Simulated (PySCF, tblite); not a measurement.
Isomers of C4H11NOSi2, one GFN2-xTB conformer each. Single-point energies are computed at PBE0/pcSseg-1 (PySCF, gas phase, no added dispersion term), electronic only.

Task: Rank them by PBE0/pcSseg-1 energy, lowest first (kcal/mol).
A. `[CH3:1][Si@H:2]1[CH2:3][Si@H:4]([NH:5][CH:6]=[O:7])[CH2:8]1` with C3–Si4–N5–C6 -171°, Si4–N5–C6–O7 0°
B. `[CH3:1][C:2](=[O:3])[NH:4][SiH:5]1[CH2:6][SiH2:7][CH2:8]1` with C1–C2–N4–Si5 180°, C2–N4–Si5–C6 170°
C. `[CH3:1][C:2](=[O:3])[Si@@H:4]1[CH2:5][CH2:6][SiH2:7][NH:8]1` with C1–C2–Si4–C5 53°, C2–Si4–C5–C6 -148°, Si4–C5–C6–Si7 38°, C5–C6–Si7–N8 -25°, C6–Si7–N8–Si4 2°
D. `[CH2:1]=[CH:2][Si@H:3]([OH:4])[SiH2:5][CH2:6][N:7]=[CH2:8]` with C1–C2–Si3–O4 11°, C2–Si3–O4–H -135°, C2–Si3–Si5–C6 110°, Si3–Si5–C6–N7 44°, Si5–C6–N7–C8 111°
E. `[CH3:1]/[N:2]=[CH:3]/[Si@H:4]1[CH2:5][CH2:6][SiH2:7][O:8]1` with N2–C3–Si4–C5 96°, C3–Si4–C5–C6 140°, Si4–C5–C6–Si7 -31°, C5–C6–Si7–O8 23°, C6–Si7–O8–Si4 -4°

Result: A (0.0), E (3.6), B (3.6), C (7.0), D (45.2).

As drawn, the lowest has a four-membered ring, a C=O bond and an N–H bond, which the highest lacks; the highest has a C=N bond, an O–H bond and an Si–O bond, which the lowest lacks. Neighbours under 2.5 kcal/mol apart (C/N=C/[Si@H]1CC[SiH2]O1 and CC(=O)N[SiH]1C[SiH2]C1) can change places with a better method, another conformer or zero-point energy. GFN2-xTB itself gives, in the same order: 44.6, 0.0, 32.5, 26.4, 59.7. GFN2-xTB puts C/N=C/[Si@H]1CC[SiH2]O1 lowest instead; measured from each level's own lowest isomer, the values differ by up to 44.6 kcal/mol (C[Si@H]1C[Si@H](NC=O)C1: 44.6 against 0.0).

Task: Which frontier levels, dipoles and rotational constants go with these structures?

Result: 
```csv
SMILES,"HOMO (eV, PBE0/pcSseg-1)",LUMO (eV),dipole (D),"A, B, C (MHz)"
C[Si@H]1C[Si@H](NC=O)C1,-7.55,0.24,3.17,"3778, 745.8, 694.8"
C/N=C/[Si@H]1CC[SiH2]O1,-6.94,-0.67,1.66,"3741, 692.4, 632.2"
CC(=O)N[SiH]1C[SiH2]C1,-7.56,0.21,3.24,"3393, 765.9, 734.7"
CC(=O)[Si@@H]1CC[SiH2]N1,-6.54,-1.08,2.84,"2839, 843.8, 797.1"
C=C[Si@H](O)[SiH2]CN=C,-7.36,-0.77,2.85,"2417, 820.7, 718.8"
```

Task: What happens when harmonic zero-point energies from GFN2-xTB frequencies are added?

Result: 
```
                  SMILES  ZPE (kcal/mol)  electronic (kcal/mol)  with ZPE (kcal/mol)
 C[Si@H]1C[Si@H](NC=O)C1            89.1                    0.0                  0.0
 C/N=C/[Si@H]1CC[SiH2]O1            88.8                    3.6                  3.2
  CC(=O)N[SiH]1C[SiH2]C1            88.1                    3.6                  2.6
CC(=O)[Si@@H]1CC[SiH2]N1            88.7                    7.0                  6.5
  C=C[Si@H](O)[SiH2]CN=C            86.0                   45.2                 42.1
```

The zero-point energies span 3.1 kcal/mol. The lowest isomer stays, but the order above it changes.

Wall-clock times with 19 atoms in the input: PBE0/pcSseg-1 NMR shielding in PySCF (5 runs), 30 to 82 s each. They ran on one thread of various AMD EPYC, Arm Neoverse and Intel Xeon processors. The hosts were shared with other jobs.
